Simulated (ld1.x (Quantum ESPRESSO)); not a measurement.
# Scattering properties, PAW potential for Am

Am, PAW, made with ld1.x (Quantum ESPRESSO) 7.5 (LDA (PZ), scalar-relativistic). Core [Xe] 4f14 5d10 5f6, reference 6s2 6p6 6d1 7s1.5 7p0 (charge +0.5). Waves: 6s (bound): rcut 1.75, rcutus 2.00 bohr; 7s (bound): rcut 1.75, rcutus 2.00 bohr; 6p (bound): rcut 2.20, rcutus 2.80 bohr; 7p (bound, empty): rcut 2.20, rcutus 2.80 bohr; 6d (bound): rcut 3.30, rcutus 4.20 bohr; 6d channel at 0.65 Ry: rcut 3.30, rcutus 4.20 bohr. Local part: all-electron potential smoothed inside 2.25 bohr (lloc = -1). Core correction: a·sin(br)/r model core, default radius (core density twice the valence density). Augmentation charge: BESSEL, radius 1.40 bohr.

The phase is arctan(r·u′/u) with u = r·R(r), unwrapped; energies in Ry, scanned from -6 to 5 Ry. A pole is an energy at which the radial function vanishes at the test radius. The pseudo phase is shifted by a multiple of π to meet the all-electron one at the reference energy, and phase errors are pseudo minus all-electron; the curves can meet again beyond the range given. Levels narrower than the energy grid can be missing from the lists of poles.

```
channel  radius (bohr)  reference energy (Ry)  poles, all-electron      poles, pseudo  unbroken range about the reference energy with phases within 0.05 rad  phase error 1 Ry above the reference energy (rad)
      s           4.55                  -0.53          -0.17, 2.63  -0.18, 1.70, 4.67                                                              below 0.4                                             -0.057
      p           4.55                  -0.24    -2.08, 0.58, 3.70  -2.08, 0.58, 3.63                                                            -2.1 to 1.7                                             -0.001
      d           4.55                  -0.37          -0.23, 1.86  -0.23, 1.71, 4.01                                                              below 1.9                                             -0.005
```

The ghost test of this file was not conclusive. Its overlap operator is not positive definite in a basis up to 400 Ry (lowest eigenvalue s -1.26, p -0.10), so the file is unfit for use: the generalised eigenproblem breaks down once the basis is large enough, and its test numbers describe a broken file.

Phases in the p channel:

| E (Ry) | all-electron | pseudo |
| --- | --- | --- |
| -6.00 | 1.477 | 1.477 |
| -5.74 | 1.475 | 1.475 |
| -5.48 | 1.473 | 1.473 |
| -5.22 | 1.470 | 1.470 |
| -4.96 | 1.467 | 1.467 |
| -4.70 | 1.464 | 1.464 |
| -4.44 | 1.460 | 1.460 |
| -4.18 | 1.456 | 1.456 |
| -3.92 | 1.452 | 1.452 |
| -3.66 | 1.447 | 1.447 |
| -3.40 | 1.442 | 1.442 |
| -3.14 | 1.435 | 1.435 |
| -2.88 | 1.428 | 1.428 |
| -2.62 | 1.419 | 1.419 |
| -2.36 | 1.406 | 1.406 |
| -2.10 | -1.187 | -1.111 |
| -1.84 | -1.752 | -1.752 |
| -1.58 | -1.776 | -1.776 |
| -1.32 | -1.806 | -1.806 |
| -1.06 | -1.851 | -1.851 |
| -0.80 | -1.932 | -1.932 |
| -0.54 | -2.125 | -2.125 |
| -0.28 | -2.938 | -2.937 |
| -0.02 | -4.257 | -4.257 |
| 0.24 | -4.570 | -4.570 |
| 0.50 | -4.688 | -4.688 |
| 0.76 | -4.759 | -4.761 |
| 1.02 | -4.822 | -4.824 |
| 1.28 | -4.898 | -4.903 |
| 1.54 | -5.029 | -5.043 |
| 1.80 | -5.415 | -5.490 |
| 2.06 | -6.869 | -7.005 |
| 2.32 | -7.503 | -7.536 |
| 2.58 | -7.668 | -7.684 |
| 2.84 | -7.744 | -7.754 |
| 3.10 | -7.789 | -7.796 |
| 3.36 | -7.821 | -7.827 |
| 3.62 | -7.846 | -7.853 |
| 3.88 | -7.869 | -7.876 |
| 4.14 | -7.891 | -7.898 |
| 4.40 | -7.915 | -7.923 |
| 4.66 | -7.944 | -7.955 |
| 4.92 | -7.984 | -7.998 |

Time and hardware: the calculation behind this took 2.9 s on one thread (processor not recorded).
